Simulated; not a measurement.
Start from `C[Si]1(Cl)[SiH2][SiH2]1` and change one atom or group to get `Cl[SiH]1[SiH2][SiH2]1`.

PBE0-D4/def2-TZVP geometries, multiplicity 1.

| property | `C[Si]1(Cl)[SiH2][SiH2]1` |
| --- | --- |
| HOMO energy (PBE/def2-TZVPP) / eV | -5.68 |
| LUMO energy (PBE0/def2-TZVPP) / eV | -1.43 |
| HOMO–LUMO gap (B3LYP/def2-TZVPP) / eV | 4.99 |
| HOMO–LUMO gap (PBE0/def2-TZVPP) / eV | 5.26 |
| HOMO–LUMO gap (PBE/def2-TZVPP) / eV | 3.43 |
| size of the dipole moment (ωB97M-V/def2-TZVPP) / D | 1.64 |

(1) What does the change do to each property? (Estimate.)

## Answers

(1) The program gave:
```
                                          property  `Cl[SiH]1[SiH2][SiH2]1`  shift
                 HOMO energy (PBE/def2-TZVPP) / eV                    -5.95  -0.27
                LUMO energy (PBE0/def2-TZVPP) / eV                    -1.69  -0.26
             HOMO–LUMO gap (B3LYP/def2-TZVPP) / eV                     4.99   0.00
              HOMO–LUMO gap (PBE0/def2-TZVPP) / eV                     5.27   0.01
               HOMO–LUMO gap (PBE/def2-TZVPP) / eV                     3.43   0.00
size of the dipole moment (ωB97M-V/def2-TZVPP) / D                     1.26  -0.38
```

Dipoles are sizes alone; their direction can turn.

B3LYP here is the variant with VWN-RPA as its local correlation; programs differ in this.

Positive LUMOs are unbound, so they and the gaps depend on the basis.

Wall times of runs on species here (9 to 12 atoms): PBE0-D4/def2-TZVPP single point (2 runs), 2.2 to 4.7 s each on 2 to 4 threads; wB97M-V/def2-TZVPP single point (2 runs), 7 to 18 s each on 2 to 4 threads; PBE0-D4/def2-TZVP relaxation (2 runs), 12 to 46 s each on 2 to 4 threads; PBE0-D4/def2-TZVP vibrational analysis, 2.7 min on 2 threads. They ran on AMD EPYC 9R45 or Arm Neoverse V2. The hosts were shared with other jobs. The program was a development build.
